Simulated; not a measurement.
The numbers below are computed, except where a source is named.
Cm19+, configuration [Xe] 4f14 5d9. Level of theory: Dirac Kohn-Sham, BLYP, spin-unpolarised, spherical densities, finite nucleus; open shells fill j = l - 1/2 first; Fermi nuclear charge, rms radius 5.8153 fm (a radial shooting solver on a logarithmic mesh with Libxc functionals).

Unscreened Slater integrals over Kohn-Sham orbitals (hartree). Large and small components are both included.

integral           value
F0(5d5/2,5d5/2)   1.1871
F2(5d5/2,5d5/2)  0.63272
F4(5d5/2,5d5/2)  0.43603
F0(5d5/2,5d3/2)   1.2026
F2(5d5/2,5d3/2)  0.63984
G2(5d5/2,5d3/2)  0.63745
G4(5d5/2,5d3/2)  0.43937
F0(5d5/2,5p3/2)   1.2398
F2(5d5/2,5p3/2)  0.65815
G1(5d5/2,5p3/2)  0.83099
G3(5d5/2,5p3/2)  0.52895
F0(5d5/2,5p1/2)   1.2915
G3(5d5/2,5p1/2)  0.48765
F0(5d3/2,5d3/2)   1.2190
F2(5d3/2,5d3/2)  0.64876
F0(5d3/2,5p3/2)   1.2582
F2(5d3/2,5p3/2)  0.67080
G1(5d3/2,5p3/2)  0.85153
G3(5d3/2,5p3/2)  0.54277
F0(5d3/2,5p1/2)   1.3137
G1(5d3/2,5p1/2)  0.81330
F0(5p3/2,5p3/2)   1.3028
F2(5p3/2,5p3/2)  0.70320
F0(5p3/2,5p1/2)   1.3664
G2(5p3/2,5p1/2)  0.68846
F0(5p1/2,5p1/2)   1.4467

Run time: the calculation behind this took 0.21 s on one thread (processor not recorded).
